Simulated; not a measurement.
Cf IV, configuration [Rn] 5f8.75 6d0.25 (fractional occupations, a model configuration).

All-electron calculation, Dirac Kohn-Sham, PBE, spin-unpolarised, spherical densities, point nucleus; open shells fill j = l - 1/2 first. Program: a radial shooting solver on a logarithmic mesh with Libxc functionals.

Energy parts (hartree):
part                       energy
total                 -33107.6115
kinetic                42295.1875
electron-nucleus      -86988.4164
Hartree                12124.4748
exchange-correlation    -538.8574

Orbitals (lengths in bohr, moments of r in powers of bohr; <r^-3> diverges for s and p1/2):
| orbital | occ. | eigenvalue (hartree) | <1/r> | <r^-3> | <r> |
|---|---|---|---|---|---|
| 1s1/2 | 2 | -4978.946 | 139.0 | - | 0.01237 |
| 2s1/2 | 2 | -953.7072 | 35.63 | - | 0.05106 |
| 2p1/2 | 2 | -920.9830 | 35.45 | - | 0.04099 |
| 2p3/2 | 4 | -727.1931 | 24.53 | 44560 | 0.05209 |
| 3s1/2 | 2 | -246.3092 | 12.84 | - | 0.1334 |
| 3p1/2 | 2 | -231.5298 | 12.71 | - | 0.1249 |
| 3p3/2 | 4 | -186.1313 | 9.808 | 11370 | 0.1448 |
| 3d3/2 | 4 | -163.5237 | 9.712 | 2036 | 0.1244 |
| 3d5/2 | 6 | -154.6832 | 9.170 | 1506 | 0.1301 |
| 4s1/2 | 2 | -65.81722 | 5.502 | - | 0.2884 |
| 4p1/2 | 2 | -59.05437 | 5.380 | - | 0.2858 |
| 4p3/2 | 4 | -46.84410 | 4.387 | 3107 | 0.3240 |
| 4d3/2 | 4 | -36.33328 | 4.213 | 529.6 | 0.3182 |
| 4d5/2 | 6 | -34.14583 | 4.022 | 380.3 | 0.3293 |
| 4f5/2 | 6 | -20.30010 | 3.778 | 97.57 | 0.3132 |
| 4f7/2 | 8 | -19.70062 | 3.706 | 90.51 | 0.3185 |
| 5s1/2 | 2 | -15.84650 | 2.484 | - | 0.5894 |
| 5p1/2 | 2 | -13.10351 | 2.368 | - | 0.6087 |
| 5p3/2 | 4 | -9.99953 | 1.991 | 785.7 | 0.6891 |
| 5d3/2 | 4 | -6.02495 | 1.773 | 114.1 | 0.7566 |
| 5d5/2 | 6 | -5.56304 | 1.698 | 80.50 | 0.7841 |
| 5f5/2 | 6 | -1.26262 | 1.198 | 11.03 | 1.106 |
| 5f7/2 | 2.75 | -1.19826 | 1.165 | 9.937 | 1.137 |
| 6s1/2 | 2 | -3.12584 | 1.047 | - | 1.287 |
| 6p1/2 | 2 | -2.30222 | 0.9334 | - | 1.424 |
| 6p3/2 | 4 | -1.78794 | 0.7766 | 123.3 | 1.660 |
| 6d3/2 | 0.25 | -0.89324 | 0.5513 | 10.07 | 2.289 |
| 6d5/2 | 0 | -0.85334 | 0.5265 | 6.919 | 2.387 |
| 7s1/2 | 0 | -0.88713 | 0.4235 | - | 3.001 |
| 7p1/2 | 0 | -0.69545 | 0.3672 | - | 3.447 |
| 7p3/2 | 0 | -0.60908 | 0.3269 | 22.47 | 3.861 |

The highest occupied level is 6d3/2 at -24.306 eV. Summed over all electrons, <r^2> = 49.88 bohr^2, which gives a Langevin (diamagnetic) susceptibility term of -39.5 x 10^-6 cm^3/mol.

The calculation behind this took 0.3 s of wall time on one thread (processor not recorded).
